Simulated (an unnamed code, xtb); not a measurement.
# CH7B2Si+: which of two structures lies lower

We compare I, `C[B+][BH2-][SiH2+]`, a singlet, with II, a singlet given by its coordinates. Both are isolated ions in the gas phase, relaxed with PBE0-D3(BJ)/pcseg-1; the shapes shown needn't be the lowest conformers.

I (Å):

```yaml
atoms:
  - { symbol: C, position_ang: [-2.6097, 0.9557, 0.3368] }
  - { symbol: B, position_ang: [-1.3045, 0.2832, 0.5731] }
  - { symbol: B, position_ang: [0.1433, -0.3321, 0.6406] }
  - { symbol: Si, position_ang: [0.5308, -1.7545, 1.8579] }
  - { symbol: H, position_ang: [-2.5088, 1.6823, -0.4856] }
  - { symbol: H, position_ang: [-2.9458, 1.4961, 1.2347] }
  - { symbol: H, position_ang: [-3.3861, 0.2274, 0.0563] }
  - { symbol: H, position_ang: [0.8510, 0.6375, 0.8240] }
  - { symbol: H, position_ang: [0.1228, -0.7955, -0.4929] }
  - { symbol: H, position_ang: [0.1735, -3.1757, 1.6153] }
  - { symbol: H, position_ang: [1.2838, -1.5897, 3.1269] }
```

II (Å):

```yaml
atoms:
  - { symbol: C, position_ang: [-0.9052, -0.4649, 0.0535] }
  - { symbol: B, position_ang: [-0.1302, 0.7216, -0.7778] }
  - { symbol: B, position_ang: [-0.2841, -1.0328, -1.1456] }
  - { symbol: Si, position_ang: [-2.2076, 0.7856, -0.2611] }
  - { symbol: H, position_ang: [0.8427, 1.3647, -0.5404] }
  - { symbol: H, position_ang: [-0.7244, -0.8382, 1.0631] }
  - { symbol: H, position_ang: [0.1861, -1.9820, -1.6766] }
  - { symbol: H, position_ang: [0.0421, 0.0591, -1.9270] }
  - { symbol: H, position_ang: [-2.4943, 1.7301, 0.8343] }
  - { symbol: H, position_ang: [-3.1821, 0.5833, -1.3505] }
  - { symbol: H, position_ang: [-1.0375, 1.5657, -1.2280] }
```

Close contacts (Å): C1–B2 1.64, C1–B3 1.46, C1–Si4 1.83, B2–B3 1.80, B2–Si4 2.14, C1–H6 1.09, B2–H5 1.19, B2–H8 1.34, B2–H11 1.32, B3–H7 1.18, B3–H8 1.38, Si4–H9 1.47, Si4–H10 1.48, Si4–H11 1.71.

Q: Estimate which is lower in electronic energy at CCSD(T)/def2-SVP + ΔMP2/def2-TZVPP, and by roughly how much.

A: The CCSD(T)/def2-SVP + ΔMP2/def2-TZVPP calculation puts structure II lower, by 66.6 kJ/mol.

Level by level:

```json
{"level": "PBE0-D3(BJ)/pcseg-1", "geometry": "PBE0-D3(BJ)/pcseg-1", "E(II) − E(I) (kJ/mol)": "−54.0", "departure from the last row (kJ/mol)": "+12.6", "job, with rough time for the two": "optimisation, 35 s"}
{"level": "HF/def2-SVP", "geometry": "PBE0-D3(BJ)/pcseg-1", "E(II) − E(I) (kJ/mol)": "−38.2", "departure from the last row (kJ/mol)": "+28.4", "job, with rough time for the two": "part of the CCSD(T) run"}
{"level": "MP2/def2-SVP", "geometry": "PBE0-D3(BJ)/pcseg-1", "E(II) − E(I) (kJ/mol)": "−77.8", "departure from the last row (kJ/mol)": "−11.2", "job, with rough time for the two": "part of the CCSD(T) run"}
{"level": "CCSD(T)/def2-SVP", "geometry": "PBE0-D3(BJ)/pcseg-1", "E(II) − E(I) (kJ/mol)": "−65.2", "departure from the last row (kJ/mol)": "+1.4", "job, with rough time for the two": "single point"}
{"level": "CCSD(T)/def2-SVP + ΔMP2/def2-TZVPP", "geometry": "PBE0-D3(BJ)/pcseg-1", "E(II) − E(I) (kJ/mol)": "−66.6", "departure from the last row (kJ/mol)": "", "job, with rough time for the two": "single point, 9 s"}
```

None of the levels shown reverses the order. The largest departure from CCSD(T)/def2-SVP + ΔMP2/def2-TZVPP is that of HF/def2-SVP, 28.4 kJ/mol. Levels run at GFN2-xTB geometries aren't shown. The last row adds to CCSD(T) the change of the MP2 difference between the two basis sets, here −1.4 kJ/mol.

With harmonic frequencies from PBE0-D3(BJ)/pcseg-1 (ideal gas, rigid rotor, one conformer each, 298.15 K, 1 atm): on the last row, ΔE + ΔZPE = −57.7 kJ/mol. A mode under 50 cm⁻¹ makes harmonic enthalpies and free energies unreliable, so none is given.

The correlated steps freeze 8 core orbitals. Run with the unnamed code; the last row on 2 threads of Intel(R) Xeon(R) 6975P-C (Granite Rapids) on a shared host.

Timing: The machines were shared, so the times are rough. The unnamed code was a development build.
